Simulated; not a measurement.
Geometry optimisation, DFT PBE-D3(BJ), scalar-relativistic, plane waves, PAW.

Input:

```yaml
crystal:
  lattice:
    - [10.04, 0.0, 0.0]
    - [-5.02, 8.694895, 0.0]
    - [0.0, 0.0, 12.0]
  atoms:
    - { symbol: B, position: [0.0, 0.0, 0.08333333] }
    - { symbol: "N", position: [0.16666667, 0.08333333, 0.08333333] }
    - { symbol: B, position: [0.0, 0.25, 0.08333333] }
    - { symbol: "N", position: [0.16666667, 0.33333334, 0.08333333] }
    - { symbol: B, position: [0.0, 0.5, 0.08333333] }
    - { symbol: "N", position: [0.16666667, 0.58333334, 0.08333333] }
    - { symbol: B, position: [0.0, 0.75, 0.08333333] }
    - { symbol: "N", position: [0.16666667, 0.83333334, 0.08333333] }
    - { symbol: B, position: [0.25, 0.0, 0.08333333] }
    - { symbol: "N", position: [0.41666667, 0.08333333, 0.08333333] }
    - { symbol: B, position: [0.25, 0.25, 0.08333333] }
    - { symbol: "N", position: [0.41666667, 0.33333334, 0.08333333] }
    - { symbol: B, position: [0.25, 0.5, 0.08333333] }
    - { symbol: "N", position: [0.41666667, 0.58333334, 0.08333333] }
    - { symbol: B, position: [0.25, 0.75, 0.08333333] }
    - { symbol: "N", position: [0.41666667, 0.83333334, 0.08333333] }
    - { symbol: B, position: [0.5, 0.0, 0.08333333] }
    - { symbol: "N", position: [0.66666667, 0.08333333, 0.08333333] }
    - { symbol: B, position: [0.5, 0.25, 0.08333333] }
    - { symbol: "N", position: [0.66666667, 0.33333334, 0.08333333] }
    - { symbol: B, position: [0.5, 0.5, 0.08333333] }
    - { symbol: "N", position: [0.66666667, 0.58333334, 0.08333333] }
    - { symbol: B, position: [0.5, 0.75, 0.08333333] }
    - { symbol: "N", position: [0.66666667, 0.83333334, 0.08333333] }
    - { symbol: B, position: [0.75, 0.0, 0.08333333] }
    - { symbol: "N", position: [0.91666667, 0.08333333, 0.08333333] }
    - { symbol: B, position: [0.75, 0.25, 0.08333333] }
    - { symbol: "N", position: [0.91666667, 0.33333334, 0.08333333] }
    - { symbol: B, position: [0.75, 0.5, 0.08333333] }
    - { symbol: "N", position: [0.91666667, 0.58333334, 0.08333333] }
    - { symbol: B, position: [0.75, 0.75, 0.08333333] }
    - { symbol: "N", position: [0.91666667, 0.83333334, 0.08333333] }
    - { symbol: S, position: [0.83333333, 0.29166667, 0.2325] }
    - { symbol: H, position: [0.69444445, 0.47222223, 0.1725] }
    - { symbol: H, position: [0.98516899, 0.37648471, 0.26583333] }
basis:
  ecutwfc: 420.0
kpoints:
  mp_grid: { grid: [1, 1, 1] }
hamiltonian:
  xc: pbe
  dispersion: d3bj
scf:
  occupations: { method: gaussian, width: 0.05 }
  lower_state_search: "off"
relax:
  f_tol: 0.03
  max_steps: 60
  adjacent_minimum: "off"
```

Run as:

```bash
$ dft run input.yaml --threads 2 --pin off --max-ram 5120MiB --backend cpu --events-out ev --progress --plain --runs-dir out
```

Task: Where does it end, and by what steps?

Result: The run converged. The force dipped under the threshold on the way, but the program's further checks kept it going. Limits of this set-up: coarse k mesh, slab without dipole correction, a typed lattice constant that wasn't relaxed here. After 36 steps the energy has fallen by 7.871 eV; H34 moved furthest, 2.32 Å. Parted: B27–S33 (1.93 → 4.03 Å), N28–S33 (1.93 → 3.83 Å), B29–H34 (1.17 → 2.99 Å). Joined: S33–H34 (2.88 → 1.35 Å).

| step | energy less start (eV) | largest force component (eV/Å) | accepted |
| --- | --- | --- | --- |
| 0 | 0.0000 | 5.345 | yes |
| 2 | -2.4977 | 2.281 | yes |
| 4 | -3.5339 | 0.733 | yes |
| 6 | -4.0728 | 0.813 | yes |
| 8 | -4.7331 | 1.639 | yes |
| 10 | -5.8703 | 2.850 | yes |
| 12 | -7.4485 | 1.567 | yes |
| 14 | -7.8071 | 0.311 | yes |
| 16 | -7.8581 | 0.020 | yes |
| 18 | -7.8580 | 0.269 | no |
| 20 | -7.8611 | 0.088 | yes |
| 22 | -7.8628 | 0.103 | yes |
| 24 | -7.8643 | 0.123 | yes |
| 26 | -7.8659 | 0.125 | yes |
| 28 | -7.8677 | 0.114 | yes |
| 30 | -7.8678 | 0.106 | no |
| 32 | -7.8701 | 0.055 | yes |
| 34 | -7.8709 | 0.019 | yes |
| 36 | -7.8711 | 0.006 | yes |

```xyz
35
Lattice="10.0400 0.0000 0.0000 -5.0200 8.6949 0.0000 0.0000 0.0000 12.0000" Properties=species:S:1:pos:R:3
B -0.027 -0.046 0.892
N 1.228 0.678 0.891
B -1.281 2.127 0.884
N -0.027 2.852 0.886
B -2.536 4.302 0.878
N -1.282 5.026 0.879
B -3.792 6.476 0.888
N -2.538 7.199 0.889
B 2.483 -0.046 0.891
N 3.737 0.678 0.888
B 1.228 2.127 0.889
N 2.483 2.852 0.888
B -0.027 4.301 0.885
N 1.227 5.026 0.889
B -1.282 6.475 0.887
N -0.028 7.199 0.890
B 4.992 -0.046 0.889
N 6.247 0.678 0.887
B 3.737 2.127 0.885
N 4.992 2.852 0.876
B 2.482 4.301 0.889
N 3.738 5.026 0.888
B 1.227 6.475 0.890
N 2.483 7.199 0.892
B 7.502 -0.047 0.890
N 8.758 0.678 0.891
B 6.246 2.127 0.880
N 7.503 2.852 0.883
B 4.991 4.300 0.882
N 6.248 5.026 0.889
B 3.737 6.475 0.891
N 4.993 7.199 0.893
S 6.748 3.789 4.517
H 6.313 4.626 3.548
H 7.323 2.983 3.595
```

Whether the end is a true minimum wasn't checked by a vibrational analysis.

The run took 53 s on 2 threads of AMD EPYC 9R45 96-Core Processor (Zen 5), with other jobs on the host, peak memory 0.88 GiB.
